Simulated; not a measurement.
A set of 12 reactions (isomerisation), with CCSD(T)/CBS values in kJ/mol:

| reaction | ΔE |
| --- | --- |
| `C[SiH](F)[SiH2]Cl` → `F[SiH](Cl)C[SiH3]` | -29.8 |
| `C=C(CC)C(=O)O` → `O=C1CCCCO1` | -8.5 |
| `C=[CH][AlH][CH3]` → `C/C=[CH]/[AlH2]` | 28.2 |
| `C1=NC[SiH2]N1` → `NC1N=C1[SiH3]` | 232.5 |
| `BOC(=C)[SiH3]` → `CC1B[SiH2]O1` | 52.0 |
| `C=C=CN` → `CC1=CN1` | 146.5 |
| `FCN[SiH2][SiH3]` → `CN([SiH3])[SiH2]F` | -260.6 |
| `C=C(C)[SiH2]F` → `CC(C)[Si]F` | 69.4 |
| `BC[SiH](N)Cl` → `N[SiH2]CBCl` | 13.6 |
| `CNC=O` → `CC(N)=O` | -45.7 |
| `CC1CB1F` → `FC1BCC1` | 149.7 |
| `CCC(C)CS` → `CCSC(C)C` | 2.9 |

Computed with an electronic-structure code on PBE0-D4/def2-TZVP structures; ΔE is electronic, products minus reactants. CCSD(T)/CBS adds triple-zeta CCSD(T) − MP2 to the extrapolated MP2 energy (def2 sets, frozen cores). DFT in def2-TZVPP. B3LYP here is the variant with VWN-RPA as its local correlation; programs differ in this. Each species was taken in one conformer, which may not be the lowest.

Q: Give the mean, mean absolute and largest difference (level minus CCSD(T)/CBS, kJ/mol) for: r2SCAN-D4, PBE0-D4, B3LYP-D4, ωB97X-V, ωB97M-V, PBE, r2SCAN, HF/def2-TZVPP, SCS-MP2/def2-TZVPP, CCSD/def2-TZVPP, CCSD(T)/def2-TZVPP, MP2/def2-QZVPP, SCS-MP2/def2-QZVPP, HF/CBS(def2). (An estimate is asked.)

A: Computed: 
```csv
level,mean,mean absolute,largest
r2SCAN-D4,2.7,5.2,19.0
PBE0-D4,0.1,7.8,30.2
B3LYP-D4,5.1,6.4,17.7
ωB97X-V,-2.0,5.6,-18.3
ωB97M-V,-1.1,3.2,-12.6
PBE,2.0,9.1,45.0
r2SCAN,2.7,5.3,19.4
HF/def2-TZVPP,5.7,8.5,26.4
SCS-MP2/def2-TZVPP,-1.4,4.4,-10.1
CCSD/def2-TZVPP,0.0,2.3,4.3
CCSD(T)/def2-TZVPP,0.1,2.3,5.0
MP2/def2-QZVPP,-2.4,4.3,-17.4
SCS-MP2/def2-QZVPP,-1.4,4.4,-14.4
HF/CBS(def2),5.4,9.1,26.9
```

The largest T1 diagnostic in the set is 0.015, for `CNC=O` (customary mark 0.02).

CCSD(T)/CBS is a level of theory with its own doubt, and the functionals carry their triple-zeta basis error, so these figures describe this set and don't rank the functionals.

Wall times of runs on species here (9 to 18 atoms): PBE0-D4/def2-TZVPP single point (24 runs), 1.5 to 11 s each on 2 to 4 threads, plus one NVIDIA H100 GPU for 4 of the runs; PBE0-D4/def2-TZVP vibrational analysis (12 runs), 54 s to 4.6 min each on 2 to 4 threads, plus one NVIDIA H100 GPU for 2 of the runs. They ran on various AMD EPYC, Arm Neoverse and Intel Xeon processors (where recorded). Some hosts and some GPUs were shared with other jobs. The program was a development build.
